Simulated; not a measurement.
Results of a calculation; reference values are marked as such.
Problem. All-electron atom: Am IV in [Rn] 5f5 6f1 (not the ground configuration). Code: a radial shooting solver on a logarithmic mesh with Libxc functionals. Model: Dirac Kohn-Sham, PBE, spin-unpolarised, spherical densities, point nucleus; open shells are shared between the two j in proportion to 2j + 1.

Spin-orbit splittings of the eigenvalues, e(l+1/2) - e(l-1/2), with zeta = 2 splitting/(2l+1) and mean radii in bohr:

| shell | occ. | splitting (eV) | zeta (eV) | <r> j=l-1/2 | <r> j=l+1/2 |
|---|---|---|---|---|---|
| 2p | 6 | 4499 | 2999 | 0.04332 | 0.05398 |
| 3p | 6 | 1046 | 697.0 | 0.1314 | 0.1505 |
| 3d | 10 | 208.0 | 83.19 | 0.1295 | 0.1351 |
| 4p | 6 | 277.0 | 184.7 | 0.3014 | 0.3387 |
| 4d | 10 | 50.35 | 20.14 | 0.3341 | 0.3451 |
| 4f | 14 | 13.49 | 3.853 | 0.3313 | 0.3366 |
| 5p | 6 | 68.30 | 45.53 | 0.6487 | 0.7277 |
| 5d | 10 | 10.24 | 4.095 | 0.8051 | 0.8322 |
| 5f | 5 | ? | ? | 1.178 | 1.204 |
| 6p | 6 | 12.19 | 8.127 | 1.489 | 1.695 |
| 6f | 1 | 0.07614 | 0.02175 | 4.496 | 4.538 |

Estimate the 5f splitting.

Solution. 1.377 eV (zeta = 0.3933 eV).

The run behind this took 0.21 s (wall time) on one thread of AMD EPYC 7R43. The host was shared, so the time is rough.
